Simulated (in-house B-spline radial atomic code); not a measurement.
**The uranium ion U⁷⁺: [Xe] 4f13 5d10 6s2 6p5 9g1 (an excited or competing configuration)**

Computed with a radial B-spline atomic code at the basis-set limit: Dirac-Hartree-Fock, average of configuration, Fermi nucleus of rms radius 5.8571 fm.

Effective charges: Z_r = [3n² - l(l+1)]/(2<r>) from the radius, Z_e = n√(-2ε) from the energy, and Slater's rules. Values are occupation-weighted means over j. An effective charge above Z reflects the relativistic contraction of the inner shells.

```tsv
shell	electrons	ε (eV)	<r> (bohr)	Z_r	Z_e	Slater
1s	2	-116580	0.01366	109.82	92.56	91.70
2s	2	-22076	0.05653	106.13	80.56	87.85
2p	6	-18712	0.05263	95.00	74.17	87.85
3s	2	-5765.1	0.147	91.82	61.75	80.75
3p	6	-4802.7	0.1504	83.10	56.36	80.75
3d	10	-3817.6	0.1384	75.86	50.25	70.85
4s	2	-1614.5	0.3189	75.26	43.57	64.25
4p	6	-1289.2	0.3404	67.56	38.94	64.25
4d	10	-916.13	0.3549	59.18	32.82	52.85
4f	13	-542.42	0.3503	51.39	25.26	41.80
5s	2	-463.02	0.6618	56.67	29.17	35.20
5p	6	-355.8	0.7343	49.71	25.57	35.20
5d	10	-225.31	0.8488	40.64	20.35	21.85
6s	2	-154.76	1.357	39.80	20.24	15.60
6p	5	-121	1.541	34.40	17.89	15.60
9g	1	-11.448	12.87	8.66	8.26	-
```

The least bound orbital is 9g7/2 at -11.45 eV, and it is also the most diffuse (<r> = 12.87 bohr). The part-filled 4f shell lies below the filled 6s shell in orbital energy.

Spin-orbit splittings of the orbital energies (j = l + 1/2 above j = l - 1/2 when positive): 2p 3831 eV, 3p 892 eV, 3d 179.5 eV, 4p 237.4 eV, 4d 44.14 eV, 4f 11.42 eV, 5p 58.1 eV, 5d 9.178 eV, 6p 13.82 eV, 9g -0.002388 eV.

For the 1s electron the small component carries 12.7 % of the norm, the zero-frequency Breit interaction raises the level by 511.1 eV, self-energy by 350 eV, and vacuum polarisation lowers it by 87.19 eV.

The calculation behind this took 2 s of wall time on one thread (processor not recorded).
